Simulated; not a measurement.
A series at Si: from tetramethylsilane, ligands are replaced one by one, each step taking up NH₃ and setting free CH₄; n counts the steps. PBE0-D4/def2-TZVP geometries. Each molecule was computed in one conformer, which needn't be the lowest.

```tsv
n	molecule	HOMO energy, ωB97M-V/def2-TZVPP (eV)
0	`C[Si](C)(C)C`	-10.57
1	`C[Si](C)(C)N`	-9.32
2	`C[Si](C)(N)N`	?
3	`C[Si](N)(N)N`	-9.10
4	`N[Si](N)(N)N`	-9.11
```

Question: By hand: fit a straight line y = ȳ + b (n − n̄) to the 4 given rows and predict n = 2.

Answer: n̄ = 2.000, ȳ = -9.525; Σ(n − n̄)(y − ȳ) = 3.140, Σ(n − n̄)² = 10.000, so b = 0.314 eV a step. Prediction: -9.525 + (0.314) × (0.000) = -9.53 eV.

Question: By hand: compare with the computed value, -9.23 eV, and give the steps along the whole series.

Answer: The line misses by 0.30 eV (computed minus predicted). Steps: 1.25, 0.09, 0.13, -0.01 eV.

The steps change sign along the series, so a line is a poor guide. The highest orbital can change its character along such a series. The miss is 20.4 % of the series' range.

Wall-clock times of runs on species here: PBE0-D4/def2-TZVP vibrational analysis (4 runs), 2.2 to 3.1 min each. They ran on 4 to 8 threads of various Arm Neoverse and Intel Xeon processors. Shared hosts; development build.
